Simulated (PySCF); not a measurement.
Method used: PBE0-D3(BJ)/def2-SVP geometry optimisation, gas phase in PySCF 2.14.0. One conformer each; commonest isotopes, rigid rotors.

Species:
1. BEt2F, `B(F)(CC)CC`
2. `[CH:1]#[C:2][c:3]1[cH:4][cH:5][c:6]([CH:7]=[S:8])[cH:9][cH:10]1` with C5–C6–C7–S8 0°
3. `[CH3:1][S:2][SiH2:3][C:4]([CH3:5])([CH3:6])[CH3:7]` with C1–S2–Si3–C4 180°

Rotational constants (MHz) and dipole components (D):

| set | A | B | C | μa | μb | μc |
| --- | --- | --- | --- | --- | --- | --- |
| P | 3311 | 948.7 | 894.5 | 0.06 | 0.89 | 0.00 |
| Q | 4625 | 521.5 | 468.6 | 2.60 | 1.07 | 0.00 |
| R | 5217 | 2051 | 1700 | 0.19 | 1.21 | 0.11 |

Task: Which set belongs to which species?

Result: P = 3, Q = 2, R = 1.

- 1 (set R): mass 88.1 u, 6 heavy atoms, longest extent 6.5 Å, C1, asymmetric top, Ia, Ib, Ic = 96.9, 246.4, 297.2 u·Å².
- 2 (set Q): mass 146.0 u, 10 heavy atoms, longest extent 9.1 Å, Cs, near-prolate asymmetric top, Ia, Ib, Ic = 109.3, 969.2, 1078.4 u·Å².
- 3 (set P): mass 134.1 u, 7 heavy atoms, longest extent 7.7 Å, Cs, near-prolate asymmetric top, Ia, Ib, Ic = 152.6, 532.7, 565.0 u·Å².

Point groups hold within 0.08 Å; constants that symmetry makes equal can differ a little in the computed geometry, and forbidden dipole components can keep a residue. No structure here is proved a minimum.

Timing: 3 timed runs behind this (PBE0-D3(BJ)/def2-SVP geometry optimisation; inputs of 16 to 21 atoms) took 77 s to 3.6 min of wall time each, on one thread of Arm Neoverse N1 or Arm Neoverse V2. The hosts were shared with other jobs, which can slow a run.
